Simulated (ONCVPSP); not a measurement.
# Cutoff test, H, ONCV

| Quantity | Value |
| --- | --- |
| Element | hydrogen (H) |
| Generator | ONCVPSP 4.0.1 |
| Type | optimised norm-conserving Vanderbilt (ONCV) |
| Functional | PBEsol |
| Relativity | scalar-relativistic |
| Frozen core | none |
| Valence charge | 1 |
| Reference configuration | 1s1 |
| Partial waves | 1s: rc 1.00 bohr, ncon 4, nbas 7, qcut 8 1/bohr, local; p scattering state at 0.35 Ha: rc 1.00 bohr, ncon 3, nbas 6, qcut 7 1/bohr, 2 projectors, debl 0.8 Ha |
| Local potential | the s channel |
| Core correction | none |

For each optimised wave give the share of its norm inside rc, the residual kinetic energy above qcut (Ha) and the cutoffs (Ha) for errors of 10, 1, 0.1 and 0.01 mHa per electron.

```tsv
wave	norm inside rc	residual KE	10 mHa	1 mHa	0.1 mHa	0.01 mHa
1s	0.289	3.4e-05	8.9	18.8	27.8	61.4
p projector 1	0.022	2.0e-06	1.8	4.3	10.4	18.5
p projector 2	0.045	5.8e-06	3.2	7.1	14.4	22.6
```

The occupied waves need 19 Ha and 28 Ha for 1 and 0.1 mHa.

Timing: the ONCVPSP run behind this took 1.7 s (wall time) on one thread (processor not recorded).
